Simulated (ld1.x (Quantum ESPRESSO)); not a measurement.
## Plane-wave convergence, PAW potential for B (Z = 5)

B, PAW, made with ld1.x (Quantum ESPRESSO) 7.5 (BP86, scalar-relativistic). Core [He], reference 2s2 2p1. Waves: 2s (bound): rcut 1.05, rcutus 1.45 bohr; 2s channel at 3.2 Ry: rcut 1.05, rcutus 1.45 bohr; 2p (bound): rcut 4.05, rcutus 4.74 bohr; 2p channel at 0.5 Ry: rcut 4.05, rcutus 4.74 bohr. Local part: all-electron potential smoothed inside 2.35 bohr (lloc = -1). Core correction: Bessel-smoothed model core inside 1.45 bohr. Augmentation charge: BESSEL, radius 0.80 bohr.

The pseudo-atom Hamiltonian at the reference potential is diagonalised in spherical Bessel functions j_l(qr) that vanish at 20 bohr, with q² up to the cutoff. All-electron valence levels (Ry): 2s -0.7017, 2p -0.2714.

Question: How do the lowest levels (Ry) of each channel move with the cutoff, and are there ghosts?

Answer:

```json
{"cutoff (Ry)": "8", "s #1": "-0.6984", "p #1": "-0.2714", "p #2": "0.0244", "d #1": "0.0603", "d #2": "0.1642", "f #1": "0.1068", "Σ f·Δε (mRy)": "6.6"}
{"cutoff (Ry)": "10", "s #1": "-0.6995", "p #1": "-0.2714", "p #2": "0.0244", "d #1": "0.0603", "d #2": "0.1642", "f #1": "0.1068", "Σ f·Δε (mRy)": "4.4"}
{"cutoff (Ry)": "12", "s #1": "-0.7005", "p #1": "-0.2714", "p #2": "0.0244", "d #1": "0.0603", "d #2": "0.1641", "f #1": "0.1068", "Σ f·Δε (mRy)": "2.3"}
{"cutoff (Ry)": "15", "s #1": "-0.7012", "p #1": "-0.2714", "p #2": "0.0244", "d #1": "0.0603", "d #2": "0.1641", "f #1": "0.1068", "Σ f·Δε (mRy)": "1.0"}
{"cutoff (Ry)": "18", "s #1": "-0.7016", "p #1": "-0.2714", "p #2": "0.0244", "d #1": "0.0603", "d #2": "0.1641", "f #1": "0.1068", "Σ f·Δε (mRy)": "0.3"}
{"cutoff (Ry)": "21", "s #1": "-0.7016", "p #1": "-0.2714", "p #2": "0.0244", "d #1": "0.0603", "d #2": "0.1641", "f #1": "0.1068", "Σ f·Δε (mRy)": "0.2"}
{"cutoff (Ry)": "400", "s #1": "-0.7017", "p #1": "-0.2714", "p #2": "0.0244", "d #1": "0.0603", "d #2": "0.1641", "f #1": "0.1068", "Σ f·Δε (mRy)": "0.0"}
```

Result: no extra level below or beside the all-electron valence levels (s, p, d, f tested); 10 mRy is reached at 6 Ry and 1 mRy at 15 Ry.

Test run stopped at test 1 of 7 (negative rho).

Run time: the run behind this took 0.57 s on one thread (processor not recorded).
